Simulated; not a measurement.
Species: Cn40+. Configuration: [Xe] 4f14 5d(3/2: 3, 5/2: 1) (not the ground configuration).

All-electron calculation, Dirac Kohn-Sham, PBE, spin-unpolarised, spherical densities, finite nucleus; Fermi nuclear charge, rms radius 6.07 fm (estimated from 0.836 A^(1/3) + 0.57 fm). Program: a radial shooting solver on a logarithmic mesh with Libxc functionals.

Energy parts (hartree):
part                        energy
total                  -46563.1867
kinetic                 66775.3127
electron-nucleus      -125413.9090
Hartree                 12719.0484
exchange-correlation     -643.6388

Orbitals (lengths in bohr, moments of r in powers of bohr; r(90%) holds 90 % of the orbital's charge):
orbital  occ.  eigenvalue (hartree)  r(90%)       <r^4>  <1/r>      <r^2>
1s1/2       2             -7082.492  0.0187   6.254e-08  185.8  0.0001411
2s1/2       2             -1479.232  0.0652   7.489e-06  49.81   0.002001
2p1/2       2             -1443.955  0.0548   3.884e-06  50.57   0.001285
2p3/2       4             -1045.534  0.0728  0.00001172  28.75   0.002432
3s1/2       2             -432.7187   0.159   0.0002690  17.46    0.01321
3p1/2       2             -415.1515   0.151   0.0002159  17.55    0.01151
3p3/2       4             -318.6009   0.184   0.0004765  11.74    0.01743
3d3/2       4             -290.7687   0.162   0.0002859  11.64    0.01275
3d5/2       6             -274.2419   0.170   0.0003490  10.78    0.01424
4s1/2       2             -157.6324   0.327    0.004934  7.476    0.05879
4p1/2       2             -148.9843   0.324    0.004717  7.418    0.05682
4p3/2       4             -120.9999   0.382    0.009164  5.445    0.07987
4d3/2       4             -107.4807   0.377    0.008529  5.285    0.07526
4d5/2       6             -102.8998   0.392    0.009968  4.979    0.08163
4f5/2       6             -85.31687   0.370    0.007758  4.779    0.06860
4f7/2       8             -83.94111   0.377    0.008326  4.665    0.07129
5s1/2       2             -73.50588   0.605     0.05972  3.634     0.2096
5p1/2       2             -69.49630   0.614     0.06267  3.559     0.2136
5p3/2       4             -60.19185   0.700      0.1068  2.837     0.2803
5d3/2       3             -54.07675   0.722      0.1192  2.703     0.2935
5d5/2       1             -52.54804   0.743      0.1339  2.591     0.3115

The highest occupied level is 5d5/2 at -1429.9 eV. The density falls to 0.001 e/bohr^3 at r = 1.22 bohr. The electron density at the nucleus is 3.498e+07 e/bohr^3. Summed over all electrons, <r^2> = 5.755 bohr^2, which gives a Langevin (diamagnetic) susceptibility term of -4.56 x 10^-6 cm^3/mol.

The run behind this took 0.13 s (wall time) on one thread (processor not recorded).
